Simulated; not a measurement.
All-electron atom: Ac15+ in [Xe] 4f14 5d5.5 6s0.5 (fractional occupations, a model configuration).

Method: non-relativistic Kohn-Sham, TPSS, spin-polarised, spherical densities, point nucleus; open shells are filled with parallel spins first (spin-orbit coupling, left out, can overturn this in heavy ions); meta-GGA in the generalised Kohn-Sham scheme; relativity is left out, which matters for an element this heavy; computed with a radial shooting solver on a logarithmic mesh with Libxc functionals.

Energy parts (hartree):
| part | energy |
|---|---|
| total | -23655.5529 |
| kinetic | 23651.1462 |
| electron-nucleus | -55402.1205 |
| Hartree | 8497.5436 |
| exchange-correlation | -402.1222 |

Orbitals (lengths in bohr, moments of r in powers of bohr; <r^-3> diverges for s and p1/2):
| orbital | occ. | eigenvalue (hartree) | <r^-3> | <r^2> | <1/r> |
|---|---|---|---|---|---|
| 1s up | 1 | -3457.164 | - | 0.0003856 | 88.46 |
| 1s down | 1 | -3457.163 | - | 0.0003856 | 88.46 |
| 2s up | 1 | -603.1639 | - | 0.005939 | 20.94 |
| 2s down | 1 | -603.1235 | - | 0.005939 | 20.94 |
| 2p up | 3 | -582.9900 | 25350 | 0.004367 | 20.98 |
| 2p down | 3 | -582.9597 | 25350 | 0.004366 | 20.98 |
| 3s up | 1 | -157.3433 | - | 0.03597 | 8.221 |
| 3s down | 1 | -157.3292 | - | 0.03596 | 8.222 |
| 3p up | 3 | -147.5873 | 5694 | 0.03289 | 8.181 |
| 3p down | 3 | -147.5720 | 5694 | 0.03288 | 8.181 |
| 3d up | 5 | -129.4471 | 1032 | 0.02498 | 8.126 |
| 3d down | 5 | -129.4182 | 1032 | 0.02498 | 8.126 |
| 4s up | 1 | -45.99124 | - | 0.1634 | 3.701 |
| 4s down | 1 | -45.97106 | - | 0.1633 | 3.699 |
| 4p up | 3 | -41.54301 | 1446 | 0.1647 | 3.621 |
| 4p down | 3 | -41.51802 | 1444 | 0.1646 | 3.620 |
| 4d up | 5 | -33.29870 | 239.0 | 0.1651 | 3.465 |
| 4d down | 5 | -33.26250 | 238.9 | 0.1649 | 3.465 |
| 4f up | 7 | -21.96083 | 59.95 | 0.1596 | 3.215 |
| 4f down | 7 | -21.91702 | 60.06 | 0.1589 | 3.218 |
| 5s up | 1 | -16.94039 | - | 0.6716 | 1.737 |
| 5s down | 1 | -16.71532 | - | 0.6693 | 1.744 |
| 5p up | 3 | -15.20611 | 357.9 | 0.7238 | 1.661 |
| 5p down | 3 | -14.97646 | 361.4 | 0.7224 | 1.667 |
| 5d up | 5 | -12.14545 | 52.66 | 0.8558 | 1.505 |
| 5d down | 0.5 | -11.91470 | 52.85 | 0.8586 | 1.506 |
| 6s up | 0.5 | -8.43152 | - | 2.216 | 0.9449 |
| 6s down | 0 | -8.31372 | - | 2.238 | 0.9366 |

The highest occupied level is 6s up at -229.43 eV. The spin density at the nucleus is 62.29 e/bohr^3 (1s 0.16, 2s -1.60, 3s -1.17, 4s 2.02, 5s -4.50, 6s 67.38). Spin moment in Bohr magnetons: 5. Summed over all electrons, <r^2> = 17.25 bohr^2, which gives a Langevin (diamagnetic) susceptibility term of -13.7 x 10^-6 cm^3/mol. Virial ratio -V/T = 2.00019. The density falls to 0.001 e/bohr^3 at r = 2.27 bohr. The electron density at the nucleus is 5.084e+05 e/bohr^3.

The calculation behind this took 0.29 s on one thread (processor not recorded).
